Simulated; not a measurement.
Input (BLYP/def2-TZVPD):

Input:
```yaml
crystal:
  periodic: [false, false, false]
  atoms:
    - {symbol: Al, position_ang: [-0.08487950, -0.01304734, 0.03990889]}
    - {symbol: H, position_ang: [1.05809656, -0.36792410, 1.15641379]}
    - {symbol: H, position_ang: [0.01896754, 1.55260936, -0.42576253]}
    - {symbol: H, position_ang: [0.02636943, -1.01506980, -1.24946679]}
basis:
  gaussian:
    orbitals: def2-TZVPD
hamiltonian:
  xc: {name: BLYP}
total_charge: -1
magnetization: {spin_polarized: true, initial_magnetization: 1}
output: {forces: true}
```

End of the output:

```
WARN dft: RAYON_NUM_THREADS=1 ignored (pool sized by the plan → 1); use --threads N
Functional definition: BLYP
integrals: 0.01 GiB planned
417 factors; their error is unknown
mean field: 0.15 GiB planned
mean field evaluation 1: about -6644.3865 eV, gradient 1.0e1 eV
mean field evaluation 2: about -6644.7486 eV, gradient 7.9e0 eV
mean field evaluation 4: about -6645.1875 eV, gradient 1.8e-1 eV
mean field evaluation 8: about -6645.1857 eV, gradient 1.8e-2 eV
mean field evaluation 16: about -6642.9928 eV, gradient 4.9e0 eV
mean field -6645.18567538 eV, -244.2060693015 hartree, gradient 1.1e-5 eV, S^2 0.751348; 0 other end points of the search recorded, 0 dependent functions left out
the calculation of the forces begins
reference -6645.18600200 eV, -244.2060813045 hartree; 9, 8 occupied and 61, 62 virtual orbitals, 417 factors
Total energy: -6645.18600200 eV, -244.2060813045 hartree
Atom 0 at    -0.084879    -0.013047     0.039909 Å, force    -0.068170    -0.010472     0.032061 eV/Å
Atom 1 at     1.058097    -0.367924     1.156414 Å, force     0.053468    -0.015415     0.048524 eV/Å
Atom 2 at     0.018968     1.552609    -0.425763 Å, force     0.007185     0.070127    -0.021947 eV/Å
Atom 3 at     0.026369    -1.015070    -1.249467 Å, force     0.007517    -0.044240    -0.058638 eV/Å
Dipole moment:     0.097298     0.014955    -0.045750 e Å
```
